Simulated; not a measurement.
The lowest singlet and triplet of C5H5 (SMILES C1=C[CH+]C=C1); geometries from B3LYP-D3(BJ)/def2-TZVP, each state relaxed from the structure named, with no frequency check.
Singlet (charge 1, multiplicity 1):
```xyz
10

C     -0.57304    -1.05649     0.19451
C     -1.24015     0.07103    -0.09832
C     -0.24106     1.10262    -0.25895
C      1.09535     0.59129    -0.05722
C      0.96032    -0.71491     0.22150
H     -0.97315    -2.04230     0.38498
H     -2.30342     0.21235    -0.20034
H     -0.46714     2.13669    -0.50179
H      2.00094     1.17119    -0.12458
H      1.73430    -1.43919     0.43263
```
Triplet (charge 1, multiplicity 3):
```tsv
atom	x (Å)	y (Å)	z (Å)
C	-0.4895	-1.0852	0.2064
C	-1.1992	0.1056	-0.1032
C	-0.2516	1.1505	-0.2702
C	1.0437	0.6054	-0.0638
C	0.8967	-0.7763	0.2308
H	-0.9271	-2.0552	0.3909
H	-2.2711	0.2000	-0.1955
H	-0.4765	2.1788	-0.5117
H	1.9766	1.1466	-0.1208
H	1.6981	-1.4702	0.4370
```

A positive gap puts the triplet lower; no zero-point energy. R- takes a restricted singlet. U- takes an unrestricted singlet (broken symmetry where lower, unprojected). The triplet is unrestricted in single-reference levels.

Correlated levels freeze the cores.

Codes used: unnamed code (Gaussian orbitals).

### Question
One of these levels gives 9.73 kcal/mol for the gap E(singlet) − E(triplet), adiabatic. Which one is it?
(A) R-PBE0/def2-TZVPP
(B) R-B2PLYP/def2-TZVPP
(C) U-HF/cc-pVDZ (spin-contaminated)
(D) U-SCS-MP2/cc-pVDZ (spin-contaminated)

### Answer
B, R-B2PLYP/def2-TZVPP. The others give 6.47 (U-HF/cc-pVDZ (spin-contaminated)), 13.12 (R-PBE0/def2-TZVPP), 20.42 (U-SCS-MP2/cc-pVDZ (spin-contaminated))

Doubts at one or more of the structures used: a restricted determinant that unrestricted orbitals would lower (R-PBE0/def2-TZVPP, R-B2PLYP/def2-TZVPP).

The program is a code for electronic structure.
